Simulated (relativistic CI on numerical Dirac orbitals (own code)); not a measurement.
**Pa XC: computed level list**

These numbers are calculated, not measured: Dirac-Coulomb-Breit CI, KLI orbitals optimised for each configuration, model QED, unscaled Slater integrals (own radial code, finite nucleus).

CI space: 1s², 1s2s, 1s2p, 1s3s, 1s3p, 1s3d, 1s4s, 1s4p, 1s4d, 1s4f, 1s5s, 1s5p, 1s5d, 1s5f, 1s5g, 1s6s, 1s6p, 1s6d, 2s². Levels of other configurations are missing.

```csv
No.,Configuration,Term,J,E (Ry),%,Next component (%),Landé g,Lifetime (s)
1,1s²,¹S,0,0.00,100,,,
2,1s2s,³S,1,6882.10,100,,1.792,9.48e-15
3,1s2p,³P°,1,6892.80,67,33 ¹P°,1.125,3.46e-17
4,1s2s,¹S,0,6900.41,100,,,
5,1s2p,³P°,0,6900.52,100,,,
6,1s2p,³P°,2,7197.51,100,,1.373,3.76e-15
7,1s2p,¹P°,1,7202.17,67,33 ³P°,1.176,2.05e-17
8,1s3s,³S,1,8253.97,100,,1.816,1.00e-15
9,1s3p,³P°,1,8256.68,67,33 ¹P°,1.150,1.16e-16
10,1s3p,³P°,0,8258.65,100,,,4.77e-16
11,1s3s,¹S,0,8258.82,100,,,1.08e-15
12,1s3p,³P°,2,8347.58,100,,1.397,8.35e-16
13,1s3d,³D,2,8348.20,60,40 ¹D,0.996,1.93e-16
14,1s3d,³D,1,8348.79,100,,0.549,2.02e-16
15,1s3p,¹P°,1,8349.03,67,33 ³P°,1.216,6.57e-17
16,1s3d,³D,3,8371.63,100,,1.257,2.37e-16
17,1s3d,¹D,2,8372.00,60,40 ³D,1.094,2.24e-16
18,1s4s,³S,1,8719.14,100,,1.825,1.56e-15
19,1s4p,³P°,1,8720.20,67,33 ¹P°,1.158,2.74e-16
20,1s4p,³P°,0,8720.98,100,,,8.36e-16
21,1s4s,¹S,0,8721.08,100,,,1.64e-15
22,1s4p,³P°,2,8758.08,100,,1.406,1.35e-15
23,1s4d,³D,2,8758.35,60,40 ¹D,1.005,4.34e-16
24,1s4d,³D,1,8758.60,100,,0.564,4.58e-16
25,1s4p,¹P°,1,8758.70,67,33 ³P°,1.231,1.52e-16
26,1s4d,³D,3,8768.32,100,,1.266,5.47e-16
27,1s4f,³F°,3,8768.33,57,43 ¹F°,0.980,1.01e-15
28,1s4f,³F°,2,8768.44,100,,0.705,1.02e-15
29,1s4d,¹D,2,8768.49,60,40 ³D,1.106,5.08e-16
30,1s4f,³F°,4,8773.06,100,,1.197,1.07e-15
31,1s4f,¹F°,3,8773.14,57,43 ³F°,1.062,1.07e-15
32,1s5s,³S,1,8928.58,100,,1.828,2.57e-15
33,1s5p,³P°,1,8929.10,67,33 ¹P°,1.162,5.33e-16
34,1s5p,³P°,0,8929.48,100,,,1.45e-15
35,1s5s,¹S,0,8929.54,100,,,2.64e-15
36,1s5p,³P°,2,8948.26,100,,1.410,2.24e-15
37,1s5d,³D,2,8948.40,60,40 ¹D,1.009,8.25e-16
38,1s5d,³D,1,8948.53,100,,0.571,8.73e-16
39,1s5p,¹P°,1,8948.58,67,33 ³P°,1.237,2.94e-16
40,1s5d,³D,3,8953.51,100,,1.271,1.05e-15
41,1s5f,³F°,3,8953.51,57,43 ¹F°,0.984,1.93e-15
42,1s5f,³F°,2,8953.57,100,,0.711,1.93e-15
43,1s5d,¹D,2,8953.60,60,40 ³D,1.112,9.66e-16
44,1s5g,³G,4,8955.95,55,45 ¹G,0.978,3.42e-15
45,1s5f,³F°,4,8955.95,100,,1.201,2.04e-15
```

Energies count from the lowest computed level; ° marks odd parity; lifetimes are radiative, by E1, M1, E2, M2 decay to levels of this space only; some are left blank where a channel outside the calculation adds to the decay or the decay crosses a small, uncertain gap.

The mean weight of the leading LS term, summed over parents, in these 45 levels is 85 %, and that of the leading jj configuration (from the same eigenvectors) 100 %, so jj coupling describes them better and the LS labels are nominal.

At this charge energies of transitions that change n are usually good to better than 1 %, and those within a shell (Δn = 0) to a few per cent.

LS names give the leading component of a level, which can be under half, so a name can repeat, a term be missing and a line seem to break the LS rules.

Cost: a run of the calculation behind this took 2.2 s of wall time on one thread (processor not recorded).
